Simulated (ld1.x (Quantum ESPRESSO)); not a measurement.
## Cutoff test, Sm (Z = 62), TM

ld1.x (Quantum ESPRESSO) 7.5 input, shortened:

```
&input
   title='Sm', zed=62., rel=1, dft='PBE', iswitch=3,
   config='[Xe] 4f5 5d0 6s0 6p0'
 /
 &inputp
   pseudotype=2, tm=.true., lloc=1,
   nlcc=.false.
 /
4
6S  1  0   0.00   0.00  2.65  2.65  0.0
5D  3  2   0.00   0.00  3.40  3.40  0.0
4F  4  3   5.00   0.00  1.35  1.35  0.0
5P  2  1   6.00   0.00  2.40  2.40  0.0
 &test
   configts(1)='4f5 5p6 5d0 6s0 6p0'
 /
```

The pseudo-atom Hamiltonian at the reference potential is diagonalised in spherical Bessel functions j_l(qr) that vanish at 20 bohr, with q² up to the cutoff. All-electron valence levels (Ry): 6s -1.6128, 5d -1.7969, 4f -2.3829, 5p -3.6748, 6p -1.2367.

Task: How do the lowest levels (Ry) of each channel move with the cutoff, and are there ghosts?

Result:

```json
{"cutoff (Ry)": "8", "s #1": "-2.6869", "s #2": "-1.6020", "d #1": "-1.7291", "f #1": "-0.7191", "f #2": "-0.4225", "p #1": "-3.6140", "p #2": "-1.2225", "Σ f·Δε (mRy)": "8683.7"}
{"cutoff (Ry)": "15", "s #1": "-2.8452", "s #2": "-1.6103", "d #1": "-1.7954", "f #1": "-0.7444", "f #2": "-0.4343", "p #1": "-3.6726", "p #2": "-1.2669", "Σ f·Δε (mRy)": "8205.5"}
{"cutoff (Ry)": "25", "s #1": "-2.8554", "s #2": "-1.6124", "d #1": "-1.7969", "f #1": "-0.7488", "f #2": "-0.4365", "p #1": "-3.6746", "p #2": "-1.2674", "Σ f·Δε (mRy)": "8171.4"}
{"cutoff (Ry)": "35", "s #1": "-2.8560", "s #2": "-1.6126", "d #1": "-1.7969", "f #1": "-0.7513", "f #2": "-0.4377", "p #1": "-3.6747", "p #2": "-1.2676", "Σ f·Δε (mRy)": "8158.1"}
{"cutoff (Ry)": "50", "s #1": "-2.8562", "s #2": "-1.6128", "d #1": "-1.7969", "f #1": "-0.7601", "f #2": "-0.4420", "p #1": "-3.6748", "p #2": "-1.2676", "Σ f·Δε (mRy)": "8114.0"}
{"cutoff (Ry)": "70", "s #1": "-2.8562", "s #2": "-1.6128", "d #1": "-1.7969", "f #1": "-0.8021", "f #2": "-0.4635", "p #1": "-3.6748", "p #2": "-1.2676", "Σ f·Δε (mRy)": "7903.9"}
{"cutoff (Ry)": "100", "s #1": "-2.8563", "s #2": "-1.6128", "d #1": "-1.7969", "f #1": "-1.5422", "f #2": "-0.6379", "p #1": "-3.6748", "p #2": "-1.2676", "Σ f·Δε (mRy)": "4203.5"}
{"cutoff (Ry)": "140", "s #1": "-2.8563", "s #2": "-1.6128", "d #1": "-1.7969", "f #1": "-2.2705", "f #2": "-0.6714", "p #1": "-3.6748", "p #2": "-1.2676", "Σ f·Δε (mRy)": "562.1"}
{"cutoff (Ry)": "180", "s #1": "-2.8563", "s #2": "-1.6128", "d #1": "-1.7969", "f #1": "-2.3754", "f #2": "-0.6742", "p #1": "-3.6748", "p #2": "-1.2676", "Σ f·Δε (mRy)": "37.7"}
{"cutoff (Ry)": "260", "s #1": "-2.8563", "s #2": "-1.6128", "d #1": "-1.7969", "f #1": "-2.3825", "f #2": "-0.6744", "p #1": "-3.6748", "p #2": "-1.2676", "Σ f·Δε (mRy)": "1.8"}
{"cutoff (Ry)": "400", "s #1": "-2.8563", "s #2": "-1.6128", "d #1": "-1.7969", "f #1": "-2.3829", "f #2": "-0.6744", "p #1": "-3.6748", "p #2": "-1.2676", "Σ f·Δε (mRy)": "0.0"}
```

Result: ghost state, extra bound levels that the all-electron valence spectrum of the same l lacks: s at -38.9 eV (a true bound ghost makes a file unfit for plane-wave use); 10 mRy is reached at 200 Ry and 1 mRy at 300 Ry.

1 of 7 tests not solved or not reliable.

Timing: the run behind this took 4.5 s on one thread (processor not recorded).
